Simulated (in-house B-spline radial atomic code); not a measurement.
Hs III (Hs2+): [Rn] 5f14 6d5 7s1

Level of theory: Dirac-Kohn-Sham B97-1, spherical fractional occupations, Fermi nucleus of rms radius 5.96664 fm; calculated with a radial B-spline atomic code at the basis-set limit.

Screening seen three ways: the hydrogenic charge with the same mean radius, Z_r = [3n² - l(l+1)]/(2<r>), the one with the same energy, Z_e = n√(-2ε), and Slater's rules. Values are occupation-weighted means over j. An effective charge above Z reflects the relativistic contraction of the inner shells.

```json
{"shell": "1s", "electrons": "2", "ε (eV)": "-173690", "<r> (bohr)": "0.01052", "Z_r": "142.58", "Z_e": "112.99", "Slater": "107.70"}
{"shell": "2s", "electrons": "2", "ε (eV)": "-34731", "<r> (bohr)": "0.04319", "Z_r": "138.92", "Z_e": "101.05", "Slater": "103.85"}
{"shell": "2p", "electrons": "6", "ε (eV)": "-27874", "<r> (bohr)": "0.04233", "Z_r": "118.12", "Z_e": "90.52", "Slater": "103.85"}
{"shell": "3s", "electrons": "2", "ε (eV)": "-9238.9", "<r> (bohr)": "0.1139", "Z_r": "118.55", "Z_e": "78.18", "Slater": "96.75"}
{"shell": "3p", "electrons": "6", "ε (eV)": "-7360.3", "<r> (bohr)": "0.1207", "Z_r": "103.57", "Z_e": "69.78", "Slater": "96.75"}
{"shell": "3d", "electrons": "10", "ε (eV)": "-5701.2", "<r> (bohr)": "0.1133", "Z_r": "92.69", "Z_e": "61.41", "Slater": "86.85"}
{"shell": "4s", "electrons": "2", "ε (eV)": "-2602.3", "<r> (bohr)": "0.2447", "Z_r": "98.09", "Z_e": "55.32", "Slater": "80.25"}
{"shell": "4p", "electrons": "6", "ε (eV)": "-1980.8", "<r> (bohr)": "0.2683", "Z_r": "85.74", "Z_e": "48.26", "Slater": "80.25"}
{"shell": "4d", "electrons": "10", "ε (eV)": "-1372.6", "<r> (bohr)": "0.2809", "Z_r": "74.77", "Z_e": "40.18", "Slater": "68.85"}
{"shell": "4f", "electrons": "14", "ε (eV)": "-856.53", "<r> (bohr)": "0.2684", "Z_r": "67.07", "Z_e": "31.74", "Slater": "57.45"}
{"shell": "5s", "electrons": "2", "ε (eV)": "-663.96", "<r> (bohr)": "0.4887", "Z_r": "76.74", "Z_e": "34.93", "Slater": "50.35"}
{"shell": "5p", "electrons": "6", "ε (eV)": "-455.66", "<r> (bohr)": "0.5546", "Z_r": "65.81", "Z_e": "28.94", "Slater": "50.35"}
{"shell": "5d", "electrons": "10", "ε (eV)": "-242.9", "<r> (bohr)": "0.6389", "Z_r": "54.00", "Z_e": "21.13", "Slater": "36.85"}
{"shell": "6s", "electrons": "2", "ε (eV)": "-127.41", "<r> (bohr)": "1.029", "Z_r": "52.46", "Z_e": "18.36", "Slater": "18.35"}
{"shell": "6p", "electrons": "6", "ε (eV)": "-72.936", "<r> (bohr)": "1.273", "Z_r": "41.65", "Z_e": "13.89", "Slater": "18.35"}
{"shell": "5f", "electrons": "14", "ε (eV)": "-64.843", "<r> (bohr)": "0.8034", "Z_r": "39.21", "Z_e": "10.92", "Slater": "25.45"}
{"shell": "7s", "electrons": "1", "ε (eV)": "-23.614", "<r> (bohr)": "2.518", "Z_r": "29.18", "Z_e": "9.22", "Slater": "4.95"}
{"shell": "6d", "electrons": "5", "ε (eV)": "-23.03", "<r> (bohr)": "1.9", "Z_r": "26.84", "Z_e": "7.81", "Slater": "6.60"}
```

The least bound orbital is 6d5/2 at -22.15 eV, while the most diffuse is 7s1/2 (<r> = 2.518 bohr against 1.947 bohr): energy order and size order differ.

Spin-orbit splittings of the orbital energies (j = l + 1/2 above j = l - 1/2 when positive): 2p 8831 eV, 3p 2120 eV, 3d 378.5 eV, 4p 596.3 eV, 4d 100.1 eV, 4f 28.92 eV, 5p 165.4 eV, 5d 23.99 eV, 6p 31.4 eV, 5f 4.549 eV, 6d 2.205 eV.

For the 1s electron the small component carries 18.8 % of the norm, the zero-frequency Breit interaction raises the level by 915.3 eV, self-energy by 703.3 eV, and vacuum polarisation lowers it by 229.9 eV.

Caution: exact exchange at fractional occupations of open shells leaves self-interaction of up to several eV.

Timing: the run behind this took 3.2 s on one thread (processor not recorded).
